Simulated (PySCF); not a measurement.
A TDDFT job, as run on `N#[C][Ge]([C]#N)([C]#N)[C]#N`.

The calculation used TDDFT PBE0/def2-SVPD, vertical, gas phase, core orbitals frozen in the response (PySCF 2.14.0, density-fitted response routines).

Input of the driver that calls PySCF (job settings, then Cartesian coordinates in Å):

```
{"job": {"kind": "uv", "xc": "PBE0", "basis": "def2-SVPD", "ip": true}, "charge": 0, "multiplicity": 1}
N      0.4013    -1.5564    -2.5975
C      0.2506    -0.9676    -1.6120
Ge    -0.0004     0.0002     0.0006
C      1.6447     0.0831     0.9436
N      2.6493     0.1344     1.5173
C     -1.3075    -0.8744     1.0637
N     -2.1038    -1.4099     1.7119
C     -0.5871     1.7591    -0.4045
N     -0.9432     2.8333    -0.6499
```

The driver printed:

```
coarse grid: 48616 points
cycle   1  E = -2446.9267144161  dE =  6.391e-01  |g| = 9.089e-01  |ddm| = 4.874e+00
cycle   2  E = -2445.7998798654  dE =  1.127e+00  |g| = 2.394e+00  |ddm| = 3.442e+00
cycle   3  E = -2447.1104571102  dE = -1.311e+00  |g| = 2.610e-01  |ddm| = 2.353e+00
cycle   4  E = -2447.1192364551  dE = -8.779e-03  |g| = 7.951e-02  |ddm| = 3.942e-01
cycle   5  E = -2447.1204223784  dE = -1.186e-03  |g| = 3.993e-03  |ddm| = 7.104e-02
cycle   6  E = -2447.1204263260  dE = -3.948e-06  |g| = 9.453e-04  |ddm| = 1.126e-02
final grid: 101840 points
cycle   7  E = -2447.1204167073  dE =  1.196e-06  |g| = 2.522e-03  |ddm| = 3.855e-03
cycle   8  E = -2447.1204065965  dE =  1.011e-05  |g| = 7.209e-03  |ddm| = 7.542e-03
cycle   9  E = -2447.1204181499  dE = -1.155e-05  |g| = 2.022e-04  |ddm| = 5.501e-03
cycle  10  E = -2447.1204181570  dE = -7.150e-09  |g| = 1.030e-04  |ddm| = 2.541e-04
cycle  11  E = -2447.1204181594  dE = -2.386e-09  |g| = 9.904e-06  |ddm| = 9.325e-05
cycle  12  E = -2447.1204181594  dE = -1.364e-11  |g| = 3.021e-06  |ddm| = 1.454e-05
converged SCF energy = -2447.1204181594

Static polarisability (au): isotropic 82.175, principal 82.056 82.156 82.314

Singlet excitations
state   eV       nm        f      main configurations
  1   6.6874    185.4   0.00000   H-1->L 0.17, H->L+1 0.15, H-2->L+1 0.12
  2   6.7909    182.6   0.00000   H-1->L+1 0.10, H-3->L+1 0.09, H->L 0.09
  3   6.7937    182.5   0.00000   H-5->L 0.12, H-2->L 0.11, H-1->L+2 0.10
  4   6.7967    182.4   0.00000   H-5->L+1 0.15, H->L+2 0.10
  5   6.9692    177.9   0.00000   H-4->L 0.17, H->L+1 0.17, H-2->L+2 0.14
  6   6.9698    177.9   0.00000   H-1->L 0.22, H-5->L+1 0.11, H-5->L+2 0.09
  7   7.0136    176.8   0.00000   H->L 0.16, H-6->L+2 0.09
  8   7.0143    176.8   0.00000   H-7->L 0.20, H-1->L+1 0.17, H->L+2 0.14
  9   7.0154    176.7   0.00000   H-2->L 0.18, H-1->L+2 0.09
 10   7.1609    173.1   0.00549   H-3->L 0.23, H-4->L+1 0.14, H-7->L+2 0.12

Triplet excitations (Tamm-Dancoff, eV): 5.5641 5.5645 5.5648 5.5888
```

Warnings of the run: ip_vertical: SCF of the ion did not converge; ea_vertical: SCF of the ion did not converge.

The SCF starts on a coarse grid; the energy jumps when the final grid takes over, and dE counts afresh there. The run used 198 basis functions and 12 SCF iterations for the ground state.

Hardware: one thread, Arm Neoverse V1, no GPU (shared host). Cost: 2.9 min wall.

Task: What frontier levels and dipole did the ground state of this run have?

Result: HOMO -11.39 eV, LUMO -2.83 eV, dipole 0.03 D.

Geometry: PBE0-D3(BJ)/def2-SVP; no solvent, vibrations or thermal averaging. Relativistic effects, spin–orbit coupling among them, are left out although an element past zinc is present.
